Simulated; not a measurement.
```yaml
crystal:
  periodic: [false, false, false]
  atoms:
    - {symbol: Ti, position_ang: [-0.007200, 0.015005, -0.605392]}
    - {symbol: C, position_ang: [-1.197831, -0.129897, 1.487790]}
    - {symbol: C, position_ang: [-0.463184, 1.089118, 1.501487]}
    - {symbol: C, position_ang: [0.914057, 0.769444, 1.504407]}
    - {symbol: C, position_ang: [1.034572, -0.648301, 1.487142]}
    - {symbol: C, position_ang: [-0.269236, -1.200451, 1.497803]}
    - {symbol: H, position_ang: [-2.283325, -0.218587, 1.457434]}
    - {symbol: H, position_ang: [-0.891878, 2.089202, 1.485771]}
    - {symbol: H, position_ang: [1.739411, 1.479166, 1.475850]}
    - {symbol: H, position_ang: [1.966264, -1.211695, 1.460453]}
    - {symbol: H, position_ang: [-0.511956, -2.260727, 1.460927]}
    - {symbol: N, position_ang: [1.716462, -0.025255, -1.392768]}
    - {symbol: H, position_ang: [1.900576, 0.517436, -2.233500]}
    - {symbol: H, position_ang: [2.587348, -0.402281, -1.028344]}
    - {symbol: N, position_ang: [-0.785423, 1.513885, -1.467106]}
    - {symbol: H, position_ang: [-0.720415, 2.494950, -1.204979]}
    - {symbol: H, position_ang: [-1.497623, 1.395106, -2.183086]}
    - {symbol: N, position_ang: [-0.940176, -1.421937, -1.416107]}
    - {symbol: H, position_ang: [-0.567255, -1.888365, -2.240451]}
    - {symbol: H, position_ang: [-1.723217, -1.955805, -1.047339]}
basis:
  gaussian: {orbitals: def2-TZVPD}
total_charge: -1
magnetization: {spin_polarized: true, initial_magnetization: 1}
hamiltonian: {xc: pbe0, dispersion: d4}
scf: {omitted_lower_state_checks: [starts]}
output: {orbitals: {seedname: orbitals}}
```

```sh
$ dft run in.yaml --threads 4 --pin off --events-out ev --progress --plain --max-ram 4787MiB
```

Task: Does this run fit into the memory that it is given?

Result: No. It has 443 basis functions, and the program plans for 7 GiB where 5 GiB are given.

The PBE0-D4/def2-TZVPD single point behind this (20 atoms in its input) lasted 12 s of wall time on 4 threads of Arm Neoverse V1. The host was shared, and the program was a development build.
